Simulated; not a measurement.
Species: the roentgenium anion Rg-. Configuration: [Rn] 5f14 6d10 7s2.

Method: scalar-relativistic Kohn-Sham, PBEsol, spin-polarised, spherical densities, point nucleus; hard spherical wall at 10 bohr; computed with a radial shooting solver on a logarithmic mesh with Libxc functionals.

Energy parts (eV):
part                       energy
total                 -1249379.83
kinetic                1670386.35
electron-nucleus      -3348296.23
Hartree                 446572.23
exchange-correlation    -18042.18

Orbitals (lengths in bohr, moments of r in powers of bohr; r(90%) holds 90 % of the orbital's charge):
orbital  occ.  eigenvalue (eV)  r(90%)
1s          2        -188882.9  0.0189
2s          2        -38281.55  0.0659
2p          6        -28713.53  0.0692
3s          2        -10214.13   0.161
3p          6        -7664.355   0.178
3d         10        -6133.342   0.169
4s          2        -2889.598   0.332
4p          6        -2066.812   0.376
4d         10        -1484.289   0.397
4f         14        -939.0507   0.390
5s          2        -731.8018   0.646
5p          6        -459.3929   0.754
5d         10        -248.4511   0.868
5f         14         -55.4185    1.10
6s          2        -119.9480    1.33
6p          6         -48.4520    1.71
6d         10           1.1853    3.09
6f          0           9.1117    8.45
7s          2          -1.3873    4.12
7p          0           4.6517    7.57
7d          0           7.2272    8.31

The highest occupied level is 6d at 1.185 eV. The density falls to 0.001 e/bohr^3 at r = 4.73 bohr. The pressure on the wall is 0.0179 GPa.

The run behind this took 0.45 s of wall time on one thread (processor not recorded).
